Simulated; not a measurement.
A geometry relaxed with PBE0-D3(BJ)/def2-SVP, charge 0, multiplicity 1:

```xyz
18

C      2.0719     0.8411     0.1694
C     -0.7339    -0.6437    -0.0825
C     -2.7047     0.5032    -0.1167
C     -1.6818     1.4571     0.0021
H      3.4745    -0.7331     0.1442
H     -3.7682     0.7379    -0.1601
C      0.1837    -1.6867    -0.0998
C     -2.1317    -0.7728    -0.1682
H     -2.6702    -1.7154    -0.2594
H      2.9143     1.5319     0.2610
C      0.8073     1.4274     0.1377
C      1.5780    -1.6344    -0.0194
C      2.4025    -0.5151     0.0992
C     -0.4337     0.8119     0.0290
H     -0.2529    -2.6875    -0.1893
H      0.7716     2.5199     0.2070
H      2.0911    -2.5993    -0.0540
Cl    -1.9177     3.1576     0.1000
```

Problem. Write the SMILES of this molecule.

Solution. `Clc1ccc2cccccc1-2`
